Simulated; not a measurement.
Values are calculated unless marked as measured or tabulated.
Cn I, 112 electrons, occupied as [Rn] 5f14 6d10 7s2 (a chosen configuration; the ground configuration is not known). Level of theory: non-relativistic Kohn-Sham, exchange-only LDA, spin-polarised, spherical densities, point nucleus; relativity is left out, which matters for an element this heavy (a radial shooting solver on a logarithmic mesh with Libxc functionals).

X-ray form factor f0, the Fourier transform of the density (f0(0) = 112):

sin(theta)/lambda (1/angstrom),f0 (electrons)
0.05,110.408
0.1,106.376
0.15,101.182
0.2,95.640
0.25,90.149
0.3,84.922
0.4,75.634
0.5,67.933
0.6,61.490
0.8,51.103
1,43.183
1.25,36.136
1.5,31.158
2,23.411

The calculation behind this needed 0.34 s of wall time on one thread (processor not recorded).
